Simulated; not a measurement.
The geometry has Oh symmetry (within 0.05 Å) and had no frequency check at the DFT level, so a distortion to lower symmetry isn't ruled out.

Species: H9O12Si8 (charge 0, multiplicity 2).

Method: B3LYP-D3(BJ)/def2-SVP run with an electronic-structure code. No frequencies were computed at this level.

Input:
```yaml
crystal:
  periodic: [false, false, false]
  atoms:
    - { symbol: H, position_ang: [-0.000017, -0.000083, -0.000057] }
    - { symbol: Si, position_ang: [-1.539383, -1.539499, -1.538223] }
    - { symbol: H, position_ang: [-2.373502, -2.372304, -2.372342] }
    - { symbol: Si, position_ang: [-1.539373, -1.538553, 1.539432] }
    - { symbol: H, position_ang: [-2.372406, -2.371739, 2.374247] }
    - { symbol: Si, position_ang: [-1.538706, 1.539285, -1.539604] }
    - { symbol: H, position_ang: [-2.372954, 2.372079, -2.373646] }
    - { symbol: Si, position_ang: [-1.538693, 1.539862, 1.538315] }
    - { symbol: H, position_ang: [-2.371868, 2.374497, 2.371533] }
    - { symbol: Si, position_ang: [1.538583, -1.539543, -1.538614] }
    - { symbol: H, position_ang: [2.372331, -2.373521, -2.371976] }
    - { symbol: Si, position_ang: [1.538998, -1.539283, 1.539493] }
    - { symbol: H, position_ang: [2.372253, -2.373015, 2.373614] }
    - { symbol: Si, position_ang: [1.539022, 1.538876, -1.53982] }
    - { symbol: H, position_ang: [2.373029, 2.372596, -2.37311] }
    - { symbol: Si, position_ang: [1.539398, 1.538848, 1.538573] }
    - { symbol: H, position_ang: [2.373021, 2.372595, 2.37229] }
    - { symbol: O, position_ang: [-1.891621, -1.894002, 0.000738] }
    - { symbol: O, position_ang: [-1.892491, -0.000118, -1.889996] }
    - { symbol: O, position_ang: [-1.892756, 0.000828, 1.890194] }
    - { symbol: O, position_ang: [-1.890319, 1.894427, -0.000603] }
    - { symbol: O, position_ang: [-0.000515, -1.892321, -1.891817] }
    - { symbol: O, position_ang: [-0.000198, -1.891004, 1.893428] }
    - { symbol: O, position_ang: [1.89131, -1.893177, 0.000404] }
    - { symbol: O, position_ang: [0.000089, 1.892265, -1.893687] }
    - { symbol: O, position_ang: [1.891366, -0.000513, -1.892072] }
    - { symbol: O, position_ang: [0.000495, 1.89056, 1.893612] }
    - { symbol: O, position_ang: [1.893861, -0.000204, 1.890176] }
    - { symbol: O, position_ang: [1.891146, 1.892362, -0.000584] }
basis:
  gaussian: { orbitals: def2-svp }
hamiltonian:
  xc: b3lyp
  dispersion: d3bj
relax:
  max_steps: 150
magnetization:
  spin_polarized: true
  initial_magnetization: 1
```

Output:

```
Functional definition: B3LYP
3473 factors; integrals over basis functions are off by at most 2.9e-4 eV
mean field evaluation 1: about -87681.9857 eV, gradient 1.1e2 eV
mean field evaluation 2: about -87614.0938 eV, gradient 1.7e2 eV
mean field evaluation 4: about -87724.5316 eV, gradient 2.6e0 eV
mean field evaluation 8: about -87724.6017 eV, gradient 9.6e-2 eV
mean field evaluation 16: about -87724.6018 eV, gradient 1.3e-4 eV
mean field -87724.60178372 eV, -3223.8196536809 hartree, gradient 1.6e-5 eV, S^2 0.751875; 0 other end points of the search recorded, 0 dependent functions left out
reference -87724.60220160 eV, -3223.8196690378 hartree; 109, 108 occupied and 248, 249 virtual orbitals, 3473 factors
relax step   1: F+E_penalty+E_count = -87727.61007532 eV  Δ(F+E_penalty+E_count) = +0.000e0 eV  max|allowed force component| = 1.142e0 eV/Å  Δτ_max = 0.0000 Å  (32 SCF iters, accepted)
these checks for a lower state are left out or cut short: starts, cluster_reference, orbital_swaps, neighbouring_geometries, increment
3473 factors; integrals over basis functions are off by at most 3.1e-4 eV
mean field -87725.32820784 eV, -3223.8463492749 hartree, gradient 2.5e-5 eV, S^2 0.751656; 0 other end points of the search recorded, 0 dependent functions left out
reference -87725.32862974 eV, -3223.8463647796 hartree; 109, 108 occupied and 248, 249 virtual orbitals, 3473 factors
relax step   2: F+E_penalty+E_count = -87728.26383086 eV  Δ(F+E_penalty+E_count) = -6.538e-1 eV  max|allowed force component| = 6.922e-1 eV/Å  Δτ_max = 0.0589 Å  (32 SCF iters, accepted)
these checks for a lower state are left out or cut short: starts, cluster_reference, orbital_swaps, neighbouring_geometries, increment
3473 factors; integrals over basis functions are off by at most 3.4e-4 eV
mean field evaluation 32: about -87725.6103 eV, gradient 1.1e-5 eV
mean field -87725.61025604 eV, -3223.8567143551 hartree, gradient 1.1e-5 eV, S^2 0.751342; 0 other end points of the search recorded, 0 dependent functions left out
reference -87725.61067983 eV, -3223.8567299293 hartree; 109, 108 occupied and 248, 249 virtual orbitals, 3473 factors
relax step   3: F+E_penalty+E_count = -87728.47711783 eV  Δ(F+E_penalty+E_count) = -2.133e-1 eV  max|allowed force component| = 1.891e-1 eV/Å  Δτ_max = 0.0484 Å  (32 SCF iters, accepted)
these checks for a lower state are left out or cut short: starts, cluster_reference, orbital_swaps, neighbouring_geometries, increment
3473 factors; integrals over basis functions are off by at most 3.4e-4 eV
mean field -87725.61634228 eV, -3223.8569380205 hartree, gradient 1.8e-5 eV, S^2 0.751395; 0 other end points of the search recorded, 0 dependent functions left out
reference -87725.61676673 eV, -3223.8569536185 hartree; 109, 108 occupied and 248, 249 virtual orbitals, 3473 factors
relax step   4: F+E_penalty+E_count = -87728.48689339 eV  Δ(F+E_penalty+E_count) = -9.776e-3 eV  max|allowed force component| = 6.589e-3 eV/Å  Δτ_max = 0.0054 Å  (33 SCF iters, accepted)
3473 factors; integrals over basis functions are off by at most 3.4e-4 eV
mean field -87725.61634228 eV, -3223.8569380205 hartree, gradient 1.8e-5 eV, S^2 0.751395; 1 other end points of the search recorded, 0 dependent functions left out
reference -87725.61676673 eV, -3223.8569536185 hartree; 109, 108 occupied and 248, 249 virtual orbitals, 3473 factors
Total energy: -87728.48731784 eV, -3223.9624444260 hartree
Atom 0 at     0.000051    -0.000010     0.000002 Å, force    -0.000033     0.000010    -0.000004 eV/Å
Atom 1 at    -1.587447    -1.587473    -1.586480 Å, force     0.006311     0.006039     0.006441 eV/Å
Atom 2 at    -2.434465    -2.433447    -2.433267 Å, force    -0.004698    -0.004733    -0.004691 eV/Å
Atom 3 at    -1.587378    -1.586566     1.587453 Å, force     0.006432     0.005962    -0.006323 eV/Å
Atom 4 at    -2.433825    -2.432591     2.434760 Å, force    -0.004722    -0.004722     0.004703 eV/Å
Atom 5 at    -1.586795     1.587290    -1.587332 Å, force     0.006323    -0.005862     0.006584 eV/Å
Atom 6 at    -2.433799     2.433164    -2.434233 Å, force    -0.004700     0.004715    -0.004687 eV/Å
Atom 7 at    -1.586730     1.587864     1.586814 Å, force     0.006485    -0.006279    -0.006033 eV/Å
Atom 8 at    -2.433159     2.434600     2.433427 Å, force    -0.004717     0.004674     0.004734 eV/Å
Atom 9 at     1.586672    -1.587868    -1.586864 Å, force    -0.006472     0.006160     0.006098 eV/Å
Atom 10 at     2.433275    -2.434523    -2.433386 Å, force     0.004678    -0.004715    -0.004699 eV/Å
Atom 11 at     1.587065    -1.586967     1.587363 Å, force    -0.005863     0.006184    -0.006532 eV/Å
Atom 12 at     2.433339    -2.433675     2.434161 Å, force     0.004712    -0.004703     0.004689 eV/Å
Atom 13 at     1.587110     1.586605    -1.587713 Å, force    -0.006589    -0.006002     0.006219 eV/Å
Atom 14 at     2.434277     2.432590    -2.434341 Å, force     0.004691     0.004679    -0.004709 eV/Å
Atom 15 at     1.587507     1.587176     1.586725 Å, force    -0.006040    -0.006517    -0.006145 eV/Å
Atom 16 at     2.434343     2.434000     2.432847 Å, force     0.004715     0.004680     0.004682 eV/Å
Atom 17 at    -1.905391    -1.907167     0.000587 Å, force     0.002768     0.003246    -0.000054 eV/Å
Atom 18 at    -1.906081    -0.000108    -1.903837 Å, force     0.002734    -0.000061     0.002371 eV/Å
Atom 19 at    -1.906811     0.000774     1.904150 Å, force     0.002689     0.000083    -0.002598 eV/Å
Atom 20 at    -1.904071     1.907823    -0.000301 Å, force     0.002655    -0.003153    -0.000186 eV/Å
Atom 21 at    -0.000470    -1.906005    -1.905979 Å, force     0.000045     0.002983     0.002798 eV/Å
Atom 22 at    -0.000180    -1.904090     1.906858 Å, force    -0.000180     0.002931    -0.002731 eV/Å
Atom 23 at     1.904773    -1.906872     0.000293 Å, force    -0.002912     0.002891     0.000052 eV/Å
Atom 24 at     0.000183     1.905177    -1.907503 Å, force     0.000078    -0.003217     0.002839 eV/Å
Atom 25 at     1.905716    -0.000757    -1.905141 Å, force    -0.002394    -0.000014     0.003013 eV/Å
Atom 26 at     0.000472     1.904902     1.906707 Å, force    -0.000123    -0.002533    -0.003259 eV/Å
Atom 27 at     1.907172     0.000119     1.904718 Å, force    -0.003165     0.000101    -0.002498 eV/Å
Atom 28 at     1.904746     1.906237    -0.000591 Å, force    -0.002711    -0.002828    -0.000076 eV/Å
Dipole moment:    -0.000040     0.000033    -0.000019 e Å
```

Cost: about 23 core-minutes (a rough figure).
